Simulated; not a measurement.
Coulomb parameter of the 3d shell of the chromium ion Cr2+ in the model configuration [Ar] 3d2.5 4s1.5, as a second difference U = [E(n + 0.25) + E(n - 0.25) - 2 E(n)] / (0.25)^2 with all orbitals relaxed. "Bare": the charge of the atom changes with n. "Screened": the 4s shell takes up the change at fixed total charge, which measures U(3d,3d) + U(4s,4s) - 2 U(3d,4s). All-electron calculation, scalar-relativistic Kohn-Sham, PBE, spin-unpolarised, spherical densities, finite nucleus; Fermi nuclear charge, rms radius 3.6452 fm. Program: a radial shooting solver on a logarithmic mesh with Libxc functionals. Estimate both.

Answer. U(bare) = 16.861 eV, U(screened by 4s) = 4.279 eV, against the Slater integral F0(3d,3d) = 22.818 eV with frozen orbitals.

Time and hardware: 5 timed runs behind this took 0.07 s of wall time each, on one thread (processor not recorded).
